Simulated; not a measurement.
PBE against PBE0 for YCl2. Each level is taken at its own relaxed geometries (where no basis is named, def2-TZVP with def2 ECPs; DFT functionals carry a dispersion term only where D3 is named).

The structure compared is the lowest at PBE0 among those that both levels reach and that pass the checks made (modes over 15 cm⁻¹, clear bonding, no singlet with degenerate open orbitals and, where defined, T1 under 0.022 for singlets or 0.03 for open shells and <S²> within 0.1 of the pure value). Its geometry at PBE0:

```xyz
3

Y      0.5341    -0.0110     0.5164
Cl     1.2066     0.3870    -1.7744
Cl    -1.7409    -0.3760     1.2580
```
Charge 0, spin multiplicity 2.

| quantity | PBE | r2SCAN | B3LYP (VWN5) | PBE0 |
|---|---|---|---|---|
| mean Cl–Y bond of the doublet (Å) | … | 2.425 | 2.442 | 2.420 |
| highest mode of the doublet (cm⁻¹) | … | 375 | 368 | 376 |
| harmonic zero-point energy of the doublet (kcal/mol) | … | 1.14 | 1.10 | 1.13 |

**Question.** Estimate the withheld PBE values from the levels shown.

**Answer.** 
- mean Cl–Y bond of the doublet (Å), PBE: 2.424
- highest mode of the doublet (cm⁻¹), PBE: 368
- harmonic zero-point energy of the doublet (kcal/mol), PBE: 1.11

PBE − PBE0: mean Cl–Y bond of the doublet (Å) +0.004; highest mode of the doublet (cm⁻¹) -8; harmonic zero-point energy of the doublet (kcal/mol) -0.01.

Open shells are unrestricted. Only some starts were tried; other isomers or loose complexes may lie lower. Multiplicity 4 is left out (borderline bonding at PBE0). Modes are matched by rank, not by symmetry. The multiplicity alone is fixed; the levels may sit in different spatial states. 

PBE0 is itself an approximate functional, so these are differences between two approximations. Differences are taken before rounding.
Like structures have the same bonds, angles within 12° and torsions within 30°; open shells and d-metal species must also agree within 0.045 Å and 12 % in the top mode, and such a diatomic may not be both longer by over 0.015 Å and stiffer by over 3 % at one level, to screen out the grossest mismatches of electronic state.
Spin–orbit coupling is left out, which matters for heavy atoms.
Bonds are judged by distance (1.2 times the sum of covalent radii, 1.32 for bridging hydrogen, 1.5 where pieces are held stiffly; atoms across a flat four-ring of two O, N, S or halogen bridges, and doubly bridged s-block atoms, are not joined).
